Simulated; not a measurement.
Results of a calculation; reference values are marked as such.
Hs, 108 electrons, occupied as [Rn] 5f14 6d6 7s2.

Level of theory: Dirac Kohn-Sham, PBE, spin-unpolarised, spherical densities, point nucleus; open shells are shared between the two j in proportion to 2j + 1 (a radial shooting solver on a logarithmic mesh with Libxc functionals).

Energy parts (hartree):
total: -42964.8830
kinetic: 60013.9711
electron-nucleus: -117817.7939
Hartree: 15493.6344
exchange-correlation: -654.6946

Orbitals (lengths in bohr, moments of r in powers of bohr; <r^-3> diverges for s and p1/2):
1s1/2: occ. 2; eigenvalue (hartree) -6412.635; <r^4> 7.715e-08; <1/r> 173.9; small-component weight 1.90e-01
2s1/2: occ. 2; eigenvalue (hartree) -1280.029; <r^4> 9.520e-06; <1/r> 45.85; small-component weight 4.63e-02
2p1/2: occ. 2; eigenvalue (hartree) -1238.529; <r^4> 5.138e-06; <1/r> 45.50; small-component weight 4.65e-02
2p3/2: occ. 4; eigenvalue (hartree) -912.6706; <r^-3> 64330; <r^4> 0.00001386; <1/r> 27.52; small-component weight 3.59e-02
3s1/2: occ. 2; eigenvalue (hartree) -338.9783; <r^4> 0.0003421; <1/r> 16.13; small-component weight 1.62e-02
3p1/2: occ. 2; eigenvalue (hartree) -320.5350; <r^4> 0.0002817; <1/r> 15.95; small-component weight 1.61e-02
3p3/2: occ. 4; eigenvalue (hartree) -242.3654; <r^-3> 17170; <r^4> 0.0005764; <1/r> 11.16; small-component weight 1.30e-02
3d3/2: occ. 4; eigenvalue (hartree) -215.9164; <r^-3> 3103; <r^4> 0.0003497; <1/r> 11.06; small-component weight 1.29e-02
3d5/2: occ. 6; eigenvalue (hartree) -202.0219; <r^-3> 2132; <r^4> 0.0004210; <1/r> 10.30; small-component weight 1.22e-02
4s1/2: occ. 2; eigenvalue (hartree) -94.56056; <r^4> 0.006498; <1/r> 6.859; small-component weight 6.23e-03
4p1/2: occ. 2; eigenvalue (hartree) -85.96570; <r^4> 0.006379; <1/r> 6.716; small-component weight 6.11e-03
4p3/2: occ. 4; eigenvalue (hartree) -64.02873; <r^-3> 4943; <r^4> 0.01186; <1/r> 5.085; small-component weight 4.91e-03
4d3/2: occ. 4; eigenvalue (hartree) -51.31356; <r^-3> 867.3; <r^4> 0.01141; <1/r> 4.917; small-component weight 4.68e-03
4d5/2: occ. 6; eigenvalue (hartree) -47.65485; <r^-3> 575.4; <r^4> 0.01330; <1/r> 4.647; small-component weight 4.43e-03
4f5/2: occ. 6; eigenvalue (hartree) -30.92963; <r^-3> 154.5; <r^4> 0.01129; <1/r> 4.427; small-component weight 4.08e-03
4f7/2: occ. 8; eigenvalue (hartree) -29.87049; <r^-3> 140.9; <r^4> 0.01213; <1/r> 4.326; small-component weight 3.97e-03
5s1/2: occ. 2; eigenvalue (hartree) -23.42658; <r^4> 0.09788; <1/r> 3.143; small-component weight 2.29e-03
5p1/2: occ. 2; eigenvalue (hartree) -19.74141; <r^4> 0.1097; <1/r> 3.018; small-component weight 2.18e-03
5p3/2: occ. 4; eigenvalue (hartree) -13.66486; <r^-3> 1360; <r^4> 0.2051; <1/r> 2.387; small-component weight 1.69e-03
5d3/2: occ. 4; eigenvalue (hartree) -8.48528; <r^-3> 211.9; <r^4> 0.2855; <1/r> 2.177; small-component weight 1.46e-03
5d5/2: occ. 6; eigenvalue (hartree) -7.61303; <r^-3> 137.4; <r^4> 0.3378; <1/r> 2.065; small-component weight 1.36e-03
5f5/2: occ. 6; eigenvalue (hartree) -1.64376; <r^-3> 25.02; <r^4> 0.9743; <1/r> 1.648; small-component weight 9.11e-04
5f7/2: occ. 8; eigenvalue (hartree) -1.47899; <r^-3> 22.29; <r^4> 1.094; <1/r> 1.603; small-component weight 8.71e-04
6s1/2: occ. 2; eigenvalue (hartree) -3.84706; <r^4> 1.946; <1/r> 1.355; small-component weight 6.29e-04
6p1/2: occ. 2; eigenvalue (hartree) -2.62257; <r^4> 2.810; <1/r> 1.230; small-component weight 5.31e-04
6p3/2: occ. 4; eigenvalue (hartree) -1.49874; <r^-3> 231.6; <r^4> 6.569; <1/r> 0.9556; small-component weight 3.53e-04
6d3/2: occ. 2.4; eigenvalue (hartree) -0.23389; <r^-3> 18.27; <r^4> 41.66; <1/r> 0.6571; small-component weight 1.66e-04
6d5/2: occ. 3.6; eigenvalue (hartree) -0.16363; <r^-3> 10.47; <r^4> 65.97; <1/r> 0.5983; small-component weight 1.38e-04
7s1/2: occ. 2; eigenvalue (hartree) -0.28709; <r^4> 121.7; <1/r> 0.4602; small-component weight 8.08e-05

The highest occupied level is 6d5/2 at -4.453 eV. The density falls to 0.001 e/bohr^3 at r = 4.64 bohr.

The run behind this needed 0.26 s on one thread (processor not recorded).
